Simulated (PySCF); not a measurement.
C₄H₁₂PSi₂ (doublet state).
Geometry (GFN2-xTB, Å), atoms numbered from 1 in this order:
```xyz
19
C4H12PSi2 angstrom
C     -2.540   -0.565    1.030
Si    -0.960    0.472    0.768
C     -0.768    1.062   -0.981
C      0.407    0.611   -1.767
C      0.970   -0.736   -1.307
Si     0.991   -0.805    0.614
P      2.959    0.047    1.290
H     -2.602   -0.937    2.048
H     -3.426    0.034    0.844
H     -2.570   -1.419    0.361
H     -1.012    1.587    1.739
H     -1.348    1.862   -1.418
H      1.200    1.370   -1.673
H      0.158    0.579   -2.835
H      1.952   -0.895   -1.751
H      0.321   -1.532   -1.674
H      1.055   -2.219    1.028
H      2.591    0.126    2.619
H      2.614    1.367    1.059
```

The hyperfine couplings belong to this conformer and change with its torsions.

Identity: `C[Si@@H]1[CH]CC[Si@H]1P` [radical].

Computed, not measured: UKS B3LYP, pcH-1 on C H P Si, non-relativistic, mean-field spin-orbit, GIAO in PySCF. One conformer (not necessarily the lowest) at the GFN2-xTB geometry, without solvent, vibrations or thermal averaging. A GFN2-xTB geometry isn't a minimum of the functional, and hyperfine couplings can be far from their values at a DFT geometry. No stability test was run, so a lower SCF solution isn't excluded.

Question: Predict the first-order ENDOR lines of C3, C1, C4, C5, H13, H14, H12, H11, Si2 and Si6 under fast tumbling at B = 335.0 mT (X band).

Answer: ν± = |νn ± a/2|, one line for each electron-spin manifold; νn = |g_N| × 7.62259 MHz/T × B.

```csv
nuclei,isotope,g_N,νn (MHz),a_iso (MHz),lower line (MHz),upper line (MHz)
C3,13C,1.4048,3.59,86.77,39.80,46.97
C1,13C,1.4048,3.59,39.33,16.08,23.25
C4,13C,1.4048,3.59,-29.80,11.32,18.49
C5,13C,1.4048,3.59,12.09,2.46,9.63
H13,1H,5.5857,14.26,157.65,64.56,93.09
H14,1H,5.5857,14.26,63.63,17.55,46.08
H12,1H,5.5857,14.26,-53.65,12.56,41.09
H11,1H,5.5857,14.26,48.96,10.22,38.74
Si2,29Si,-1.1106,2.84,43.48,18.91,24.58
Si6,29Si,-1.1106,2.84,3.90,0.88,4.79
```

The rows for 13C and 29Si, of low natural abundance, apply to labelled samples.

Question: Which pairs are centred on the nuclear Larmor frequency, and which on half the coupling?

Answer: Centred on νn, since |a| < 2νn: Si6. Centred on |a|/2 and split by 2νn: C3, C1, C4, C5, H13, H14, H12, H11 and Si2.

Question: At what field would the lower line of C4 fall to zero frequency?

Answer: Where νn = |a|/2, that is B = 14.90 MHz/(1.4048 × 7.62259 MHz/T) = 1390 mT, as far as first order holds there.

Couplings of abundant isotopes left out: H17 (2.4 MHz) and H16 (-2.4 MHz).

The largest Mulliken spin populations are on C3 (+0.98), C4 (-0.08) and H13 (+0.06). No atom but C3 exceeds +0.15. The angles at C3 add up to 358.9°, so it is planar; its axial dipolar tensor and the negative coupling of its proton fit spin in a p orbital normal to that plane.

The PySCF run behind this (19 atoms in its input) took 2.3 min of wall time on one thread of Arm Neoverse V1, with a peak memory of 1.2 GiB. The host was shared with other jobs.
